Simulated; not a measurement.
Species: Fm XXVI. Configuration: [Xe] 4f14 5d7 (the NIST ground configuration).

All-electron calculation, scalar-relativistic Kohn-Sham, PBEsol, spin-polarised, spherical densities, finite nucleus; open shells are filled with parallel spins first (spin-orbit coupling, left out, can overturn this in heavy ions); Fermi nuclear charge, rms radius 5.89 fm (estimated from 0.836 A^(1/3) + 0.57 fm). Program: a radial shooting solver on a logarithmic mesh with Libxc functionals.

Energy parts (eV):
part                       energy
total                  -937470.76
kinetic                1146622.76
electron-nucleus      -2364724.28
Hartree                 294675.91
exchange-correlation    -14045.16

Orbitals (lengths in bohr, moments of r in powers of bohr; r(90%) holds 90 % of the orbital's charge):
orbital  occ.  eigenvalue (eV)       <r^4>      <r>  r(90%)      <r^2>
1s up       1        -143160.9   1.240e-07  0.01200  0.0225  0.0002051
1s down     1        -143160.9   1.240e-07  0.01200  0.0225  0.0002051
2s up       1        -28186.59  0.00001625  0.05033  0.0790   0.003028
2s down     1        -28185.60  0.00001625  0.05033  0.0790   0.003028
2p up       3        -22789.75  0.00001625  0.04812  0.0789   0.002845
2p down     3        -22788.87  0.00001625  0.04812  0.0789   0.002845
3s up       1        -7776.735   0.0005703   0.1301   0.191    0.01942
3s down     1        -7776.244   0.0005702   0.1301   0.191    0.01942
3p up       3        -6306.112   0.0007291   0.1363   0.204    0.02159
3p down     3        -6305.590   0.0007290   0.1363   0.204    0.02159
3d up       5        -5190.630   0.0005696   0.1246   0.193    0.01812
3d down     5        -5189.847   0.0005696   0.1246   0.193    0.01812
4s up       1        -2530.364     0.01092   0.2786   0.398    0.08757
4s down     1        -2529.447     0.01092   0.2786   0.398    0.08757
4p up       3        -2049.267     0.01578   0.3034   0.437     0.1045
4p down     3        -2048.401     0.01576   0.3034   0.437     0.1044
4d up       5        -1623.119     0.01911   0.3127   0.461     0.1123
4d down     5        -1622.096     0.01907   0.3126   0.460     0.1122
4f up       7        -1194.349     0.01865   0.3007   0.460     0.1047
4f down     7        -1193.297     0.01855   0.3005   0.459     0.1045
5s up       1        -1035.174      0.1548   0.5496   0.769     0.3366
5s down     1        -1031.276      0.1542   0.5488   0.768     0.3357
5p up       3        -870.4076      0.2355   0.6090   0.855     0.4142
5p down     3        -865.9687      0.2351   0.6085   0.854     0.4136
5d up       5        -710.4509      0.3467   0.6660   0.944     0.4982
5d down     2        -705.8700      0.3477   0.6661   0.945     0.4986

The highest occupied level is 5d down at -705.87 eV. The density falls to 0.001 e/bohr^3 at r = 1.57 bohr. For comparison, the ionisation energy in NIST's Atomic Spectra Database is 716 eV (theoretical). In exact Kohn-Sham theory the highest level is minus the ionisation energy, but local and semilocal functionals leave it too shallow, through self-interaction and a potential that decays too fast; potentials with the right tail come closer. The electron density at the nucleus is 1.366e+07 e/bohr^3 (large components only). The spin density at the nucleus is -115.4 e/bohr^3 (1s -4.9, 2s -33.8, 3s 4.8, 4s 24.8, 5s -106.2). Summed over all electrons, <r^2> = 10.41 bohr^2, which gives a Langevin (diamagnetic) susceptibility term of -8.24 x 10^-6 cm^3/mol. Spin moment in Bohr magnetons: 3.

Cost: the run behind this needed 0.28 s of wall time on one thread (processor not recorded).
